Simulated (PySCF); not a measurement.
How strong are the bonds of dibromosilane?

System: dibromosilane, `Br[SiH2]Br` (Br2H2Si). Non-hydrogen atoms are numbered in `[Br:1][SiH2:2][Br:3]`.

Energies: M06-2X/def2-TZVP (PySCF, density fitting, integration grid level 3) on PBE0-D3(BJ)/def2-SVP structures. Thermal corrections: PBE0-D3(BJ)/def2-SVP frequencies, unscaled, ideal gas at 298.15 K and 1 bar, quasi-RRHO entropy.

| bond | r / Å | radicals | BDE(298 K) / kcal/mol | BDFE / kcal/mol | D₀ / kcal/mol | Dₑ / kcal/mol |
| --- | --- | --- | --- | --- | --- | --- |
| Si2–H | 1.484 | `Br[SiH]Br` + H• | 86.7 | 77.8 | 85.3 | 91.1 |
| Br1–Si2 | 2.213 | Br• + `[SiH2]Br` | 91.7 | 81.5 | 90.9 | 93.0 |

Homolysis to relaxed radicals in the gas phase; the table need not hold every single bond outside rings.

Weakest of these: Si2–H (86.7 kcal/mol); strongest: Br1–Si2 (91.7 kcal/mol).

Known limits: spin-orbit coupling is left out of the energies, which matters for open shells on the heavier atoms; atoms from Ga to Kr are treated without relativity.

The PySCF run behind this (5 atoms in its input) needed 4.5 min on one thread of Arm Neoverse V1, with a peak memory of 0.45 GiB. The host was shared with other jobs, which can slow a run.
